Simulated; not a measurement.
The numbers below are computed, except where a source is named.
All-electron atom: the californium ion Cf2+ in [Rn] 5f9 7p1 (not the ground configuration). Code: a radial shooting solver on a logarithmic mesh with Libxc functionals. Model: scalar-relativistic Kohn-Sham, PBE, spin-polarised, spherical densities, finite nucleus; open shells are filled with parallel spins first (spin-orbit coupling, left out, can overturn this in heavy ions); Fermi nuclear charge, rms radius 5.84 fm (estimated from 0.836 A^(1/3) + 0.57 fm).

Radial electron density D(r) = 4 pi r^2 rho(r):

r (bohr)   D(r) (e/bohr)   spin D(r)
0.0005137          13.28  -0.0000198
0.0007075          20.14  -0.0000296
0.0009743          30.01  -0.0000431
0.001342           43.75  -0.0000604
0.001863           62.45  -0.0000801
0.002565           84.91  -0.0000944
0.003532           109.4  -0.0000868
0.004865           131.3  -0.0000204
0.006699           143.8    0.000172
0.009226           141.8    0.000592
0.01281            129.7     0.00134
0.01764            128.0     0.00225
0.02429            154.5     0.00254
0.03345            191.0    0.000897
0.04606            188.0   -0.000462
0.06343            157.3      0.0212
0.08806            175.0       0.152
0.1213             185.6       0.543
0.167              129.8        1.19
0.23               134.1        1.36
0.3167             124.0       0.391
0.4361             60.52       0.232
0.6006             48.32        2.94
0.8338             34.50        5.32
1.148              19.03        4.25
1.581              9.996        1.79
2.178              3.068       0.419
2.999             0.6656       0.304
4.13              0.3514       0.334
5.733             0.1111       0.111
7.895           0.009787     0.00979
10.87          0.0001450    0.000145

D(r) has 4 maxima, at r = 0.00749, 0.0386, 0.109, 0.263 bohr, and minima at 0.0156, 0.0682, 0.190 bohr, inside which lie 1.83, 10.76, 30.22 electrons.

The run behind this needed 0.4 s of wall time on one thread (processor not recorded).
